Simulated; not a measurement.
Task: The mean radii <r> (bohr) of the occupied orbitals of an atom or ion are listed with their occupations. All-electron calculation, scalar-relativistic Kohn-Sham, r2SCAN, spin-polarised, spherical densities, finite nucleus; meta-GGA in the generalised Kohn-Sham scheme; Fermi nuclear charge, rms radius of each element as measured or else 0.836 A^(1/3) + 0.57 fm. Program: a radial shooting solver on a logarithmic mesh with Libxc functionals.

orbital  occ.      <r>
1s down     1  0.01200
1s up       1  0.01200
2s up       1  0.05031
2s down     1  0.05031
2p up       3  0.04811
2p down     3  0.04811
3s up       1   0.1301
3s down     1   0.1300
3p up       3   0.1363
3p down     3   0.1363
3d up       5   0.1247
3d down     5   0.1247
4s up       1   0.2793
4s down     1   0.2793
4p up       3   0.3043
4p down     3   0.3043
4d up       5   0.3147
4d down     5   0.3147
4f up       7   0.3047
4f down     7   0.3047
5s up       1   0.5691
5s down     1   0.5685
5p up       3   0.6448
5p down     3   0.6440
5d up       5   0.7443
5d down     5   0.7438
6s up       1    1.255
6s down     1    1.261
6p up       3    1.585
6p down     3    1.597
5f up       7    1.097
5f down     5    1.113

Name the element and its charge. Open shells, if any, are filled with parallel spins first.

Result: Z = 100, fermium, charge +2: Fm2+ in [Rn] 5f12. The 1s radius gives Z: for a bare nucleus <r> = (2 gamma + 1)/(2Z) with gamma = sqrt(1 - (Z/c)^2), 0.01184 bohr for Z = 100, and screening makes it slightly larger (0.01200 here). The occupations add up to 98, and the charge is Z minus that.

Timing: the run behind this needed 0.35 s of wall time on one thread (processor not recorded).
